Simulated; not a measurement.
Geometry optimisation, DFT PBE, scalar-relativistic, plane waves, PAW.

input.yaml

```yaml
crystal:
  lattice:
    - [6.269221, 0.0, 0.0]
    - [0.0, 6.269221, 0.0]
    - [0.0, 0.0, 6.269221]
  atoms:
    - { symbol: O, position: [0.1080911, 0.4848268, 0.1152307] }
    - { symbol: H, position: [0.0742597, 0.3442076, 0.0609127] }
    - { symbol: H, position: [0.0915605, 0.4707808, 0.2681955] }
    - { symbol: O, position: [0.4319185, 0.3249186, 0.3841555] }
    - { symbol: H, position: [0.4921283, 0.2754496, 0.5175586] }
    - { symbol: H, position: [0.529395, 0.4354875, 0.3378774] }
    - { symbol: O, position: [0.7972587, 0.8016842, 0.5061945] }
    - { symbol: H, position: [0.8133939, 0.9258634, 0.4157071] }
    - { symbol: H, position: [0.7353927, 0.695225, 0.4128788] }
    - { symbol: O, position: [0.2196945, 0.9799452, 0.7997852] }
    - { symbol: H, position: [0.2865563, 1.07288, 0.6960479] }
    - { symbol: H, position: [0.2854615, 0.8424273, 0.7746392] }
    - { symbol: O, position: [0.7207817, 0.1062259, 0.8433177] }
    - { symbol: H, position: [0.6280758, 0.0952124, 0.9664157] }
    - { symbol: H, position: [0.6521023, 0.2120658, 0.7541558] }
    - { symbol: O, position: [0.4302962, 0.9515827, 0.188952] }
    - { symbol: H, position: [0.5841709, 0.9653755, 0.1878859] }
    - { symbol: H, position: [0.3840033, 1.0402874, 0.0712352] }
    - { symbol: Li, position: [0.6023667, 0.5539573, 0.8519615] }
    - { symbol: O, position: [0.9218198, 0.2933869, 0.5364542] }
    - { symbol: H, position: [0.9858313, 0.1537334, 0.5645393] }
basis:
  ecutwfc: 420.0
kpoints:
  mp_grid: { grid: [1, 1, 1] }
hamiltonian:
  xc: pbe
scf:
  occupations: { method: fermi_dirac, width: 0.02 }
  lower_state_search: "off"
relax:
  f_tol: 0.3
  max_steps: 15
  adjacent_minimum: "off"
```

Launched with:

```bash
$ dft run input.yaml --threads 1 --pin off --max-ram 3072MiB --backend cpu --events-out ev --progress --plain --runs-dir out
```

Where does it end, and by what steps?

The run ended unconverged. Limits of this set-up: coarse k mesh. After 14 steps the energy has fallen by 6.099 eV; Li19 moved furthest, 1.40 Å. Joined: O7–Li19, O13–Li19, Li19–O20.

```
step  energy less start (eV)  largest force component (eV/Å)  accepted
   0                  0.0000                           1.121       yes
   1                 -1.1222                           1.662       yes
   2                 -2.0525                           1.742       yes
   3                 -2.8505                           2.309       yes
   4                 -3.4745                           2.116       yes
   5                 -4.0034                           1.944       yes
   6                 -4.4834                           1.154       yes
   7                 -4.8572                           0.939       yes
   8                 -5.1554                           0.967       yes
   9                 -5.4418                           1.113       yes
  10                 -5.6883                           0.761       yes
  11                 -5.8277                           0.577       yes
  12                 -5.9412                           0.359       yes
  13                 -6.0189                           0.440       yes
  14                 -6.0987                           0.505       yes
```

```xyz
21
Lattice="6.2692 0.0000 0.0000 0.0000 6.2692 0.0000 0.0000 0.0000 6.2692" Properties=species:S:1:pos:R:3
O 0.070 3.069 1.303
H -0.439 2.472 0.688
H -0.135 2.615 2.190
O 3.067 1.436 2.560
H 4.040 1.590 2.801
H 2.726 2.227 2.101
O 4.581 4.725 3.513
H 4.809 5.667 3.647
H 4.815 4.550 2.568
O 1.506 6.298 4.347
H 2.102 6.889 3.821
H 1.615 5.443 3.902
O 4.523 1.716 5.860
H 4.045 0.946 6.263
H 4.912 1.393 4.986
O 3.175 5.836 0.565
H 2.945 6.405 1.345
H 2.416 5.903 -0.049
Li 4.988 3.220 4.685
O 5.512 1.793 3.540
H 6.275 1.197 3.650
```

Run time: 23 s on 1 CPU thread of a shared host.
